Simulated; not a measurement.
The gradient vanishes at this geometry of AlH(OH)2.

```xyz
6

Al     0.5518     0.0000     0.1881
H      2.0419     0.0000     0.6952
O     -0.1944     1.5182    -0.0665
H     -1.1025     1.6346    -0.3753
O     -0.1944    -1.5182    -0.0665
H     -1.1025    -1.6346    -0.3753
```
Charge 0, spin multiplicity 1.

Task: A frequency calculation with PBE/def2-TZVP, restricted follows. What does it show?

Result: Minimum. Harmonic wavenumbers (cm⁻¹): 239, 297, 342, 497, 546, 613, 659, 782, 880, 1960, 3807, 3810. Another start of this set ends 0.32 kcal/mol lower at this level (trigonal planar; that end against this one: another conformation, H–O–Al–O torsions 0/180° against 0°; Cs).
